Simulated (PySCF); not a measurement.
Someone meant to run HF/def2-SVP (PySCF) on Ba (SMILES [Ba]), singlet (core potentials on Ba).

PySCF was given this input:
```python
from pyscf import gto, scf

mol = gto.Mole()
mol.atom = '''
    Ba    0.00000000    0.00000000    0.00000000
'''
mol.basis = 'def2-svp'
mol.ecp = {'Ba': 'def2-svp'}
mol.verbose = 4
mol.spin = 2
mol.build()

mf = scf.UHF(mol)
mf.kernel()
```

What the program printed (banner, timings and long lists left out):

```
PySCF version 2.14.0

[INPUT] verbose = 4
[INPUT] num. atoms = 1
[INPUT] num. electrons = 10
[INPUT] charge = 0
[INPUT] spin (= nelec alpha-beta = 2S) = 2
[INPUT] symmetry False subgroup None
[INPUT] Mole.unit = angstrom
[INPUT] Symbol           X                Y                Z      unit          X                Y                Z       unit  Magmom
[INPUT]  1 Ba     0.000000000000   0.000000000000   0.000000000000 AA    0.000000000000   0.000000000000   0.000000000000 Bohr   0.0

nuclear repulsion = 0
number of shells = 9
number of NR pGTOs = 49
number of NR cGTOs = 23
basis = def2-svp
ecp = {'Ba': 'def2-svp'}

******** <class 'pyscf.scf.uhf.UHF'> ********
method = UHF
initial guess = minao
damping factor = 0
level_shift factor = 0
DIIS = <class 'pyscf.scf.diis.CDIIS'>
diis_start_cycle = 1
diis_space = 8
diis_damp = 0
SCF conv_tol = 1e-09
SCF conv_tol_grad = None
SCF max_cycles = 50
direct_scf = True
direct_scf_tol = 1e-13
number electrons alpha = 6  beta = 4
Set gradient conv threshold to 3.16228e-05
init E= -15.0430766067753

cycle= 1 E= -25.0269698680229  delta_E= -9.98  |g|= 0.223  |ddm|=  1.6
cycle= 2 E= -25.0391222159082  delta_E= -0.0122  |g|= 0.0112  |ddm|= 0.613
cycle= 3 E= -25.03946484619  delta_E= -0.000343  |g|= 0.00388  |ddm|= 0.14
cycle= 4 E= -25.0395304880617  delta_E= -6.56e-05  |g|= 0.000815  |ddm|= 0.0784
cycle= 5 E= -25.0395339451542  delta_E= -3.46e-06  |g|= 0.000196  |ddm|= 0.0197
cycle= 6 E= -25.0395342197261  delta_E= -2.75e-07  |g|= 0.000121  |ddm|= 0.00157
cycle= 7 E= -25.0395344179155  delta_E= -1.98e-07  |g|= 3.94e-05  |ddm|= 0.00208
cycle= 8 E= -25.0395344387661  delta_E= -2.09e-08  |g|= 1.05e-05  |ddm|= 0.000673
cycle= 9 E= -25.0395344398787  delta_E= -1.11e-09  |g|= 9.77e-07  |ddm|= 0.000288
cycle= 10 E= -25.0395344398855  delta_E= -6.76e-12  |g|= 1.93e-07  |ddm|= 2.56e-05
Extra cycle  E= -25.0395344398856  delta_E= -1.92e-13  |g|= 9.8e-08  |ddm|= 1.15e-06
converged SCF energy = -25.0395344398856  <S^2> = 2.0014719  2S+1 = 3.0009811
```

### Question
What went wrong, and how is it mended?

### Answer
The spin was typed as 2, another state of the same parity. The run ends without an error, but with the wrong result: -25.03953 Eh against -25.07089 Eh for the correct input (19.68 kcal/mol). Signs: electrons (alpha, beta) 6, 4 in place of 5, 5; <S^2> 2.00 in place of 0.00. Mend: spin=0.
```diff
 mol.ecp = {'Ba': 'def2-svp'}
-mol.spin = 2
 mol.build()
-mf = scf.UHF(mol)
+mf = scf.RHF(mol)
 mf.kernel()
```
